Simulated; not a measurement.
Spin states of PtO, started linear. Each multiplicity (1, 3, 5) was relaxed separately from this start (or a copy with other small noise):

```xyz
2

Pt    -0.0142    -0.0203    -0.9298
O      0.0142     0.0203     0.9298
```

Charge 0. Energies are electronic, without zero-point terms. Only these multiplicities were tried. The multiplicity alone is fixed; the spatial state is the one that the search reached.

Results with PBE0/def2-TZVP with def2 ECPs (unrestricted):

| state | ΔE (kcal/mol) | <S²> | point group | bonding | Hessian |
|---|---|---|---|---|---|
| broken-symmetry M_S = 0 state | 7.9 | 1.01 | C∞v | same bonds | minimum |
| triplet | 0.0 | 2.01 | C∞v | same bonds | minimum |
| quintet | 35.6 | 6.02 | C∞v | same bonds | minimum |

- broken-symmetry M_S = 0 state: Bonds (Å): Pt1–O2 1.720.
- triplet: Distances (Å): Pt1–O2 1.720.
- quintet: Bond lengths (Å): Pt1–O2 1.811.

Spin–orbit coupling is left out, which matters for heavy atoms.
broken-symmetry M_S = 0 state: With <S²> = 1.01, this M_S = 0 solution mixes singlet and triplet and is not a pure singlet.
